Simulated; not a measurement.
Cost and result for the atomization energy of CH$_{6}$B$_{2}$S, SMILES `BCBS` (10 atoms, 9 bonds).

```xyz
10

B    -1.094    0.899    0.429
C     0.396    0.469    0.451
B     0.580   -0.364   -0.860
S     0.627   -2.140   -0.933
H    -1.896    0.374    1.145
H    -1.470    1.733   -0.343
H     1.021    1.362    0.316
H     0.680   -0.086    1.346
H     0.659    0.161   -1.931
H     0.497   -2.407    0.379
```

The species carries charge 0 and has multiplicity 1. Geometry: relaxed with PBE0-D4/def2-TZVP. It is one conformer, not always the lowest. Program: an electronic-structure code. All runs use 2 threads of an Intel Xeon on a shared host. Times are those of one run each, without the atoms' runs, and a repeat can differ threefold. Electronic energies, without spin–orbit coupling; frozen cores. CCSD(T)/CBS adds CCSD(T) − MP2 in def2-TZVPP to the MP2 limit, and its time is that of the two runs behind it. T1 = 0.014. B3LYP takes the VWN-RPA correlation (the form of Gaussian; ORCA's B3LYP/G).

CCSD(T)/CBS is a level of theory with its own doubt, some kJ/mol a heavy atom from the limit and from the frozen cores, so smaller differences don't rank the functionals.

| level | functions | wall time |
| --- | --- | --- |
| revPBE-D4/def2-TZVPP | 219 | 8.6 s |
| PBE0-D4/def2-TZVPP | 219 | 9.6 s |
| PBE-D4/def2-TZVPP (with forces) | 219 | 10 s |
| CAM-B3LYP-D4/def2-TZVPP | 219 | 12 s |
| r2SCANh-D4/def2-TZVPP | 219 | 12 s |
| CCSD(T)/def2-SVP | 90 | 13 s |
| B3LYP-D4/def2-TZVPP (with forces) | 219 | 13 s |
| B2PLYP/def2-TZVPP | 219 | 19 s |
| B97M-V/def2-TZVPP | 219 | 24 s |
| ωB97X-V/def2-TZVPP | 219 | 25 s |
| MP2/def2-QZVPP | 421 | 55 s |
| CCSD(T)/def2-TZVPP | 219 | 2.2 min |
| CCSD(T)/CBS(def2) | – | 3.1 min |

Question: What atomization energy does each give, and how far from CCSD(T)/CBS? (Best estimate.)

Answer: the program gave:
```
                            level  atomization (kcal/mol)  difference from CCSD(T)/CBS  per bond
             revPBE-D4/def2-TZVPP                   853.3                          1.0       0.1
               PBE0-D4/def2-TZVPP                   863.2                         10.9       1.2
  PBE-D4/def2-TZVPP (with forces)                   870.7                         18.4       2.0
          CAM-B3LYP-D4/def2-TZVPP                   862.2                          9.9       1.1
            r2SCANh-D4/def2-TZVPP                   862.1                          9.8       1.1
                 CCSD(T)/def2-SVP                   819.0                        -33.3      -3.7
B3LYP-D4/def2-TZVPP (with forces)                   860.4                          8.1       0.9
                B2PLYP/def2-TZVPP                   850.4                         -1.9      -0.2
                B97M-V/def2-TZVPP                   866.4                         14.1       1.6
               ωB97X-V/def2-TZVPP                   860.0                          7.7       0.9
                   MP2/def2-QZVPP                   855.2                          2.9       0.3
               CCSD(T)/def2-TZVPP                   835.0                        -17.3      -1.9
                CCSD(T)/CBS(def2)                   852.3                          0.0       0.0
```

At CCSD(T), def2-SVP lies −33.3 kcal/mol from the extrapolated value and def2-TZVPP −17.3 kcal/mol: correlation converges slowly with the basis, and small sets miss more of it in the bonded molecule than in its fragments. In def2-TZVPP, CCSD(T) changes the Hartree–Fock value by +169.5 kcal/mol (the triples alone add +10.1 kcal/mol) and MP2 changes it by +179.6 kcal/mol; breaking electron pairs costs correlation energy, which Hartree–Fock lacks. The D4 term adds +6.9 kcal/mol with B3LYP and +3.6 kcal/mol with PBE0; it sums over pairs of atoms, weighted by their polarisabilities, and B3LYP, whose exchange is more repulsive, gets the larger term.
